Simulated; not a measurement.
`Cl[CH2][ZnH]` + `OC(F)F` → `FC(F)[O][ZnH]` + `CCl` at 700 K and 1 bar (ligand exchange at a Zn–C bond).

Calculated with an electronic-structure code (gas phase, PBE0-D4/def2-TZVP geometries, no zero-point term in ΔE). CCSD(T)/CBS is the MP2 limit (def2-TZVPP, def2-QZVPP) plus CCSD(T) − MP2 in def2-TZVPP, frozen cores. This one scheme is used for every species. Scalar relativity is left out up to krypton. One conformer a species, not always the lowest.

```json
{"species": "`Cl[CH2][ZnH]`", "CCSD(T)/CBS energy (Eh)": "-2277.98947", "H − E (kJ/mol)": "136.8", "S (J/(mol·K))": "370.8"}
{"species": "`OC(F)F`", "CCSD(T)/CBS energy (Eh)": "-314.01610", "H − E (kJ/mol)": "142.9", "S (J/(mol·K))": "339.1"}
{"species": "`FC(F)[O][ZnH]`", "CCSD(T)/CBS energy (Eh)": "-2092.41029", "H − E (kJ/mol)": "147.7", "S (J/(mol·K))": "431.1"}
{"species": "`CCl`", "CCSD(T)/CBS energy (Eh)": "-499.63220", "H − E (kJ/mol)": "131.4", "S (J/(mol·K))": "278.6"}
```

H − E and S are ideal-gas, rigid-rotor, harmonic terms from PBE0-D4/def2-TZVP, for one conformer and one mirror image of each species. 1 Eh = 2625.50 kJ/mol, R = 8.31446 J/(mol·K).

Task: By hand: ΔE, ΔH, ΔS and ΔG.

Result: ΔE = (-2092.41029) + (-499.63220) − (-2277.98947) − (-314.01610) = -0.03692 Eh = -96.9 kJ/mol. Δ(H − E) = 147.7 + 131.4 − 136.8 − 142.9 = -0.6, so ΔH = -97.5 kJ/mol. ΔS = 431.1 + 278.6 − 370.8 − 339.1 = -0.2 J/(mol·K). ΔG = -97.5 − 700 × (-0.2)/1000 = -97.4 kJ/mol.

Task: By hand: the equilibrium constant, and the temperature at which ΔG would vanish if ΔH and ΔS stayed fixed.

Result: log₁₀ K = −ΔG/(RT ln 10) = 7.3. ΔG = 0 at ΔH/ΔS = 487500 K, far beyond where these terms or the molecules hold.

The number of gas molecules stays the same, so ΔS is small and ΔH decides. A doubt of 5 kJ/mol in ΔE shifts log₁₀ K by 0.4 here. Other conformers and mirror images would add mixing entropy, several J/(mol·K) or more a flexible species. Modes under 60 cm⁻¹, often nearly free rotors, make the harmonic entropy too high. These are equilibria of isolated gas molecules and say nothing of rates. Largest T1 diagnostic: 0.015 (customary marks: 0.02 for closed shells, 0.045 for open ones).

Wall times of runs on species here (5 to 7 atoms): PBE0-D4/def2-TZVPP single point (4 runs), 1.3 to 4.7 s each on 2 to 4 threads; MP2/def2-QZVPP single point, 7.5 s on 2 threads; CCSD(T)/def2-TZVPP single point (2 runs), 3 to 18 s each on 2 threads; PBE0-D4/def2-TZVP relaxation (4 runs), 6.5 to 49 s each on 2 to 4 threads; CCSD(T)/def2-QZVPP single point, 28 s on 2 threads; PBE0-D4/def2-TZVP vibrational analysis (4 runs), 16 s to 2.5 min each on 2 to 4 threads. They ran on Arm Neoverse N1 or Arm Neoverse V2 (where recorded). Some hosts were shared with other jobs. The program was a development build.
